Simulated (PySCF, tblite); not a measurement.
Isomers of C6H13ClSi2. Computed with GFN2-xTB (tblite): harmonic, unscaled wavenumbers at the GFN2-xTB geometry, gas phase. Errors from tens to a few hundred cm⁻¹ against measured bands are possible. Modes of hydrogen on silicon can be 10 to 20 % off. One conformer each.

Electronic energies: PBE0/pcSseg-1 single points on the GFN2-xTB geometries (PySCF, gas phase).

| SMILES | electronic energy, lowest = 0 (kJ/mol) |
| --- | --- |
| C=C=C([SiH2]C)[Si@@H](Cl)CC | 0.0 |
| C=C(Cl)[C@H]1CCC[SiH2][SiH2]1 | 98.3 |
| C[C@@]1(C[SiH3])C=C(Cl)C[SiH2]1 | 110.3 |
| CC1=C[SiH2][C@H]1CC[SiH2]Cl | 25.7 |
| C[C@@H](Cl)[SiH2][C@H]1C=C[SiH2]C1 | 93.4 |

Problem. How do GFN2-xTB zero-point energies change the relative energies?

Solution. 
| SMILES | ZPE (kJ/mol) | of it from modes above 1550 cm⁻¹ | electronic (kJ/mol) | with ZPE, lowest = 0 (kJ/mol) | lowest mode (cm⁻¹) | rings |
| --- | --- | --- | --- | --- | --- | --- |
| C=C=C([SiH2]C)[Si@@H](Cl)CC | 429.9 | 233.2 | 0.0 | 0.0 | 12 | 0 |
| CC1=C[SiH2][C@H]1CC[SiH2]Cl | 434.3 | 224.4 | 25.7 | 30.1 | 25 | 1 |
| C[C@@H](Cl)[SiH2][C@H]1C=C[SiH2]C1 | 434.0 | 225.0 | 93.4 | 97.5 | 30 | 1 |
| C=C(Cl)[C@H]1CCC[SiH2][SiH2]1 | 437.4 | 223.9 | 98.3 | 105.8 | 47 | 1 |
| C[C@@]1(C[SiH3])C=C(Cl)C[SiH2]1 | 427.1 | 221.0 | 110.3 | 107.6 | 55 | 1 |

The zero-point energies span 10.3 kJ/mol, from `C[C@@]1(C[SiH3])C=C(Cl)C[SiH2]1` to `C=C(Cl)[C@H]1CCC[SiH2][SiH2]1`. The order is unchanged.

Problem. And how do the electronic energies of GFN2-xTB itself compare?

Solution. `C=C=C([SiH2]C)[Si@@H](Cl)CC` 76.1; `CC1=C[SiH2][C@H]1CC[SiH2]Cl` 0.0; `C[C@@H](Cl)[SiH2][C@H]1C=C[SiH2]C1` 89.7; `C=C(Cl)[C@H]1CCC[SiH2][SiH2]1` 67.7; `C[C@@]1(C[SiH3])C=C(Cl)C[SiH2]1` 29.9 kJ/mol, lowest = 0. Against the energies above, taken from the same isomer `C=C=C([SiH2]C)[Si@@H](Cl)CC`, the largest difference is 156.5 kJ/mol.

Problem. What do entropy and thermal enthalpy add at 298.15 K and 1 bar (rigid rotor, harmonic oscillator, one conformer each)?

Solution. 
| SMILES | point group | symmetry number | S (J/(mol K)) | H − H(0) (kJ/mol) | ZPE + H − H(0) − TS (kJ/mol) |
| --- | --- | --- | --- | --- | --- |
| CC1=C[SiH2][C@H]1CC[SiH2]Cl | C1 | 1 | 478.5 | 35.89 | 327.5 |
| C[C@@H](Cl)[SiH2][C@H]1C=C[SiH2]C1 | C1 | 1 | 460.2 | 34.48 | 331.3 |
| C=C(Cl)[C@H]1CCC[SiH2][SiH2]1 | C1 | 1 | 447.7 | 33.46 | 337.4 |
| C[C@@]1(C[SiH3])C=C(Cl)C[SiH2]1 | C1 | 1 | 452.8 | 34.71 | 326.9 |

Not tabulated: `C=C=C([SiH2]C)[Si@@H](Cl)CC` (lowest mode only 12 cm⁻¹).

Wall times with 22 atoms in the input: PBE0/pcSseg-1 NMR shielding in PySCF (5 runs), 46 to 88 s each. They ran on one thread of various Arm Neoverse and Intel Xeon processors. The times give a sense of scale. The hosts were shared with other jobs.
